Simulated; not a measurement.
One step, two centres

1,2-elimination, with the central atom changed down its group and all else kept; in the first member these bonds form or tighten: C–H; these break or loosen: B–C, H–N.

Gas-phase electronic energies, without zero-point energy, by CCSD(T) at an estimated basis limit (MP2 extrapolated from triple and quadruple zeta, plus CCSD(T) − MP2 in triple zeta); the program, def2-TZVPP and QZVPP, frozen cores, on PBE0-D4/def2-TZVP structures. Extrapolation: Hartree–Fock as exp(−7.88 √X), correlation as X^−2.97. All energies, in kcal/mol, count from the reactant; the end structure is reached by relaxing down from the saddle. Brackets give SMILES, or, where every atom is bracketed, only which atoms are joined. Steps whose reference was doubtful or whose search ended elsewhere are left out.

| reactants | products | saddle | end structure | saddle by PBE-D4/TZ |
| --- | --- | --- | --- | --- |
| C₂H₈BN ([CH3][B]([CH3])[NH2]) | CH₄BN ([CH3][B][NH]) + CH₄ | ? | 29.35 | 72.51 |
| C₂H₈AlN ([CH3][Al]([CH3])[NH2]) | CH₄AlN ([CH3][Al][NH]) + CH₄ | 73.48 | 58.75 | 65.22 |

Question: What is the height of the saddle for C₂H₈BN ([CH3][B]([CH3])[NH2])? (To be estimated.)

Answer: Computed: 80.54 kcal/mol relative to the reactant, the higher of the two.

Question: How do the PBE-D4 saddles lie against the coupled-cluster estimate?

Answer: Both lower, by 8.03 to 8.26 kcal/mol.

T1 diagnostic: at most 0.017.

For scale, one of the runs: CCSD(T)/def2-TZVPP, 247 basis functions, launched by `dft run in.yaml --threads 4 --pin off --events-out ev --progress --plain --max-ram 9574MiB`. The run took 50 s on 4 CPU threads of an Intel Xeon Platinum 8488C (shared host), with 5 GiB of host memory at its peak.
